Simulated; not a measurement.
Mg II, configuration [Ne] 3s1. Calculated with a radial shooting solver on a logarithmic mesh with Libxc functionals: non-relativistic Kohn-Sham, LDA (Slater exchange, Perdew-Wang correlation), spin-unpolarised, spherical densities, point nucleus.

Radial electron density D(r) = 4 pi r^2 rho(r):

```
   r/bohr * D(r) (the largest magnitude, 13.2, reaches the edge; | marks zero)
  0.01877 |            *
  0.02464 |                  *
  0.03234 |                          *
  0.04245 |                                    *
  0.05572 |                                              *
  0.07313 |                                                     *
  0.09599 |                                                      *
    0.126 |                                                *
   0.1654 |                                      *
   0.2171 |                               *
   0.2849 |                                *
    0.377 |                                        *
   0.4948 |                                             *
   0.6495 |                                        *
   0.8526 |                          *
    1.119 |            *
    1.469 |    *
    1.928 | *
    2.531 | *
    3.322 |*
     4.36 *
    5.769 *
    7.572 *
```

D(r) has 2 maxima, at r = 0.0879, 0.499 bohr, and minima at 0.241 bohr, inside which lie 2.22 electrons.

Time and hardware: the calculation behind this needed 0.05 s of wall time on one thread (processor not recorded).
